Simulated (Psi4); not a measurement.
C3H3N2 (SMILES C1=CN=C[N]1), doublet, at a GFN2-xTB geometry.

Psi4 was given this input:
```
memory 2 GB

molecule mol {
0 2
  C    -0.986999   -0.455477    0.347890
  C    -0.788582    0.728510   -0.387384
  N     0.528432    0.872353   -0.569041
  C     1.109038   -0.170538    0.024668
  N     0.216841   -0.986955    0.585618
  H    -1.889690   -0.917100    0.693503
  H    -1.495083    1.437580   -0.768789
  H     2.167120   -0.333241    0.048202
}

set basis sto-3g
set reference uks

energy('b3lyp5')
print_variables()
```

Question: What is the computed <S^2> (B3LYP5/STO-3G in Psi4)?

Answer: 0.775

Question: Give the nuclear repulsion energy at the level B3LYP5/STO-3G.

Answer: 155.1602 Eh

Question: What dipole moment does B3LYP5/STO-3G give?

Answer: 1.38 D

Question: Predict the number of basis functions from B3LYP5/STO-3G.

Answer: 28

Question: Predict the total energy from B3LYP5/STO-3G.

Answer: -222.5014 Eh

These values belong to the state on which the SCF converged, which isn't shown to be the lowest.
